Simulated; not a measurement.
The silver ion Ag29+, 18 electrons, occupied as [Ar] (the NIST ground configuration).

Method: scalar-relativistic Kohn-Sham, SCAN, spin-polarised, spherical densities, finite nucleus; meta-GGA in the generalised Kohn-Sham scheme; Fermi nuclear charge, rms radius 4.5454 fm; computed with a radial shooting solver on a logarithmic mesh with Libxc functionals.

Energy parts (Ry):
total: -9456.86506
kinetic: 9870.96894
electron-nucleus: -20824.87619
Hartree: 1702.35824
exchange-correlation: -205.31606

Orbitals (lengths in bohr, moments of r in powers of bohr; <r^-3> diverges for s and p1/2):
| orbital | occ. | eigenvalue (Ry) | <r^4> | <r^2> | <r^-3> |
|---|---|---|---|---|---|
| 1s | 2 | -1969.569 | 4.461e-06 | 0.001309 | - |
| 2s | 2 | -377.9612 | 0.0007488 | 0.02097 | - |
| 2p | 6 | -350.0585 | 0.0005329 | 0.01649 | 3839 |
| 3s | 2 | -136.4996 | 0.02369 | 0.1271 | - |
| 3p | 6 | -127.3464 | 0.02286 | 0.1226 | 883.2 |

The highest occupied level is 3p at -1732.6 eV. For comparison, the ionisation energy in NIST's Atomic Spectra Database is 1747 eV (semi-empirical). In exact Kohn-Sham theory the highest level is minus the ionisation energy, but local and semilocal functionals leave it too shallow, through self-interaction and a potential that decays too fast; potentials with the right tail come closer. The density falls to 0.001 e/bohr^3 at r = 0.95 bohr. Summed over all electrons, <r^2> = 1.133 bohr^2, which gives a Langevin (diamagnetic) susceptibility term of -0.898 x 10^-6 cm^3/mol.

Run time: the run behind this took 0.16 s on one thread (processor not recorded).
